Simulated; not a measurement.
`[CH3][W](=[O])(=[O])[OH]` + H–F → `[CH3][W](=[O])(=[O])[F]` + H₂O at 298.15 K and 1 bar (ligand exchange at a W–O bond).

Program: an electronic-structure code. Geometries: PBE0-D4/def2-TZVP. ΔE: electronic, gas phase. CBS: MP2 limit from def2 TZ/QZ plus the TZ coupled-cluster correction, frozen cores. This one scheme is used for every species. Elements past krypton have def2 core potentials. For W outer-core shells are correlated without core-valence functions, which leaves a few kJ/mol of doubt a bond. Each species was taken in one conformer, which may not be the lowest.

```csv
species,CCSD(T)/CBS energy (Eh),H − E (kJ/mol),S (J/(mol·K))
`[CH3][W](=[O])(=[O])[OH]`,-333.08568,166.5,354.9
H–F,-100.39570,33.5,173.6
`[CH3][W](=[O])(=[O])[F]`,-357.10971,136.1,347.7
H₂O,-76.37941,66.4,188.7
```

H − E and S are ideal-gas, rigid-rotor, harmonic terms from PBE0-D4/def2-TZVP, for one conformer and one mirror image of each species. 1 Eh = 2625.50 kJ/mol, R = 8.31446 J/(mol·K).

Task: By hand: ΔE, ΔH, ΔS and ΔG.

Result: ΔE = (-357.10971) + (-76.37941) − (-333.08568) − (-100.39570) = -0.00774 Eh = -20.3 kJ/mol. Δ(H − E) = 136.1 + 66.4 − 166.5 − 33.5 = 2.5, so ΔH = -17.8 kJ/mol. ΔS = 347.7 + 188.7 − 354.9 − 173.6 = 7.9 J/(mol·K). ΔG = -17.8 − 298.15 × (7.9)/1000 = -20.2 kJ/mol.

Task: By hand: the equilibrium constant, and the temperature at which ΔG would vanish if ΔH and ΔS stayed fixed.

Result: log₁₀ K = −ΔG/(RT ln 10) = 3.5. ΔH and −TΔS have one sign here, so there is no such temperature.

The number of gas molecules stays the same, so ΔS is small and ΔH decides. A doubt of 5 kJ/mol in ΔE shifts log₁₀ K by 0.9 here. Other conformers and mirror images would add mixing entropy, several J/(mol·K) or more a flexible species. These are equilibria of isolated gas molecules and say nothing of rates. Largest T1 diagnostic: 0.023 (customary marks: 0.02 for closed shells, 0.045 for open ones).

ΔS is within the doubt of such terms, so its sign, and with it that verdict, could turn.

Wall-clock times of runs on species here (2 to 9 atoms): PBE0-D4/def2-TZVP relaxation (4 runs), 0.76 to 58 s each; PBE0-D4/def2-TZVP vibrational analysis (4 runs), 0.8 to 96 s each. They ran on 2 to 4 threads of Arm Neoverse V2 or Intel Xeon Platinum 8488C (where recorded). Some hosts were shared with other jobs. The program was a development build.
